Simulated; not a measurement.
Values are calculated unless marked as measured or tabulated.
Se I, 34 electrons, occupied as [Ar] 3d10 4s2 4p4 (the NIST ground configuration). Code: a radial shooting solver on a logarithmic mesh with Libxc functionals. Model: Dirac Kohn-Sham, AM05, spin-unpolarised, spherical densities, point nucleus; open shells fill j = l - 1/2 first.

Normalised radial functions P(r) = r R(r) (large component), r in bohr:

| r | 3p3/2 | 3d3/2 | 4s1/2 |
|---|---|---|---|
| 0.002924 | 0.0037 | 0.0000 | 0.0448 |
| 0.003838 | 0.0063 | 0.0000 | 0.0565 |
| 0.005038 | 0.0106 | 0.0001 | 0.0704 |
| 0.006666 | 0.0180 | 0.0002 | 0.0869 |
| 0.00875 | 0.0299 | 0.0004 | 0.1047 |
| 0.01149 | 0.0489 | 0.0009 | 0.1226 |
| 0.01508 | 0.0790 | 0.0019 | 0.1382 |
| 0.01979 | 0.1251 | 0.0041 | 0.1472 |
| 0.02597 | 0.1932 | 0.0085 | 0.1435 |
| 0.03409 | 0.2887 | 0.0173 | 0.1195 |
| 0.04475 | 0.4126 | 0.0346 | 0.0683 |
| 0.05874 | 0.5556 | 0.0673 | -0.0125 |
| 0.0771 | 0.6888 | 0.1257 | -0.1141 |
| 0.1012 | 0.7564 | 0.2240 | -0.2090 |
| 0.1339 | 0.6748 | 0.3813 | -0.2510 |
| 0.1758 | 0.3763 | 0.5934 | -0.1872 |
| 0.2307 | -0.1425 | 0.8452 | -0.0052 |
| 0.3028 | -0.7621 | 1.0847 | 0.2343 |
| 0.3975 | -1.2529 | 1.2340 | 0.3945 |
| 0.5217 | -1.4023 | 1.2265 | 0.3376 |
| 0.6848 | -1.1781 | 1.0543 | 0.0358 |
| 0.8988 | -0.7518 | 0.7742 | -0.3863 |
| 1.18 | -0.3561 | 0.4763 | -0.7261 |
| 1.549 | -0.1195 | 0.2388 | -0.8349 |
| 2.049 | -0.0249 | 0.0901 | -0.6933 |
| 2.689 | -0.0032 | 0.0252 | -0.4319 |
| 3.53 | -0.0002 | 0.0047 | -0.1982 |
| 4.634 | 0.0000 | 0.0005 | -0.0641 |
| 6.082 | 0.0000 | 0.0000 | -0.0136 |
| 7.983 | 0.0000 | 0.0000 | -0.0017 |

3p3/2: eigenvalue -150.56 eV, 1 radial node at r = 0.216 bohr, <r> = 0.594 bohr, 90 % of the charge inside 0.909 bohr. 3d3/2: eigenvalue -53.581 eV, 0 radial nodes, <r> = 0.628 bohr, 90 % of the charge inside 1.04 bohr. 4s1/2: eigenvalue -17.187 eV, 3 radial nodes at r = 0.0566, 0.232, 0.702 bohr, <r> = 1.80 bohr, 90 % of the charge inside 2.69 bohr.

The calculation behind this took 0.1 s of wall time on one thread of Arm Neoverse V2. The host was shared, so the time is rough.
